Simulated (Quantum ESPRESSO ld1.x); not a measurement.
Results of a calculation; reference values are marked as such.
Species: the mendelevium ion Md40+. Configuration: [Kr] 4d10 4f14 5s1. Level of theory: Dirac Kohn-Sham, PBE, spin-unpolarised, spherical densities, point nucleus (ld1.x of Quantum ESPRESSO 7.5).

Radial electron density D(r) = 4 pi r^2 rho(r):

r (bohr),D(r) (e/bohr)
0.001277,52.41
0.001463,60.61
0.001676,69.71
0.001921,79.68
0.0022,90.41
0.002521,101.7
0.002888,113.4
0.003309,125.1
0.003791,136.4
0.004309,146.1
0.004936,154.9
0.005656,161.5
0.006479,165.4
0.007423,166.4
0.008505,164.3
0.009744,159.6
0.01116,153.5
0.01279,147.4
0.01465,143.2
0.01679,143.0
0.01908,147.6
0.02186,157.6
0.02504,171.4
0.02869,185.6
0.03287,196.0
0.03766,198.6
0.04315,192.1
0.04943,179.2
0.05664,166.3
0.06489,160.7
0.07375,165.9
0.08449,179.8
0.0968,192.9
0.1109,193.7
0.1271,177.7
0.1456,151.8
0.1668,130.6
0.1911,125.0
0.2189,132.8
0.2508,140.2
0.2873,133.3
0.3266,110.8
0.3741,77.64
0.4286,46.20
0.4911,23.57
0.5626,10.44
0.6446,4.009
0.7385,1.298
0.8461,0.3331
0.9694,0.06291
1.111,0.008121
1.262,0.0007835

D(r) has 4 maxima, at r = 0.00725, 0.0365, 0.105, 0.255 bohr, and minima at 0.0157, 0.0649, 0.187 bohr, inside which lie 2.13, 10.78, 30.66 electrons.

The run behind this took 0.82 s of wall time on one thread (processor not recorded).
